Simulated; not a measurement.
Reaction (formal exchange of groups at the Si–Cl bond): `B[SiH](C)Cl` + CH₄ → `B[SiH](C)C` + HCl

Calculated with an electronic-structure code (gas phase, PBE0-D4/def2-TZVP geometries, no zero-point term in ΔE). CCSD(T)/CBS is the MP2 limit (def2-TZVPP, def2-QZVPP) plus CCSD(T) − MP2 in def2-TZVPP, frozen cores. This one scheme is used for every species. DFT in def2-TZVPP.

`B[SiH](C)Cl`:

```xyz
10

B     0.549   -1.777    0.009
Si   -0.610   -0.147   -0.015
C     0.190    1.503    0.299
Cl   -1.093   -0.303   -2.041
H     0.089   -2.863    0.201
H     1.702   -1.698   -0.299
H    -1.890   -0.242    0.737
H     1.098    1.612   -0.297
H    -0.492    2.320    0.050
H     0.458    1.595    1.356
```

CH₄:

Cartesian coordinates in Å:
```
C 0.000 0.000 0.000
H 0.941 -0.268 0.479
H 0.031 -0.291 -1.050
H -0.152 1.076 0.074
H -0.820 -0.518 0.496
```

`B[SiH](C)C`:

```xyz
13

B     0.590   -1.745   -0.906
Si   -0.174    0.038   -0.383
C    -1.427   -0.057    1.014
C     1.130    1.337   -0.009
H     1.657   -1.840   -1.442
H    -0.027   -2.763   -0.761
H    -0.897    0.443   -1.638
H    -0.949   -0.369    1.946
H    -1.896    0.915    1.187
H    -2.214   -0.779    0.783
H     1.837    1.429   -0.837
H     1.697    1.074    0.887
H     0.673    2.316    0.159
```

HCl:

Z-matrix (Å, degrees):
```
Cl
H 1 1.279
```

```csv
level,ΔE (kJ/mol),difference from CCSD(T)/CBS
PBE-D4,110.2,-0.9
ωB97X-V,111.9,0.8
ωB97M-V,112.2,1.1
B2PLYP,115.0,3.9
HF/def2-TZVPP,121.1,10.0
CCSD(T)/def2-TZVPP,107.4,-3.7
HF/def2-QZVPP,120.9,9.8
SCS-MP2/def2-QZVPP,115.1,4.0
MP2/CBS(def2),117.2,6.1
CCSD/CBS(def2),111.4,0.3
CCSD(T)/CBS,111.1,0
```

Largest T1 diagnostic among the species: 0.010.

In def2-TZVPP, CCSD(T) changes the Hartree–Fock value by −13.7 kJ/mol (the triples alone add −0.2 kJ/mol) and MP2 changes it by −7.6 kJ/mol.

CCSD(T)/CBS has its own doubt, a few kJ/mol and more with outer-core shells, so smaller differences from it don't rank the levels.

Wall times of runs on species here (2 to 13 atoms): B97M-V/def2-TZVPP single point (3 runs), 0.7 to 12 s each on 2 threads; PBE0-D4/def2-TZVP vibrational analysis (3 runs), 1.5 s to 2.7 min each on 2 threads; wB97M-V/def2-TZVPP single point (4 runs), 0.8 to 16 s each on 2 to 4 threads; CCSD(T)/def2-TZVPP single point (4 runs), 0.25 s to 1.8 min each on 2 to 4 threads. They ran on Arm Neoverse V2 or Intel Xeon Platinum 8375C (where recorded). Some hosts were shared, so the times are rough. The program was a development build.
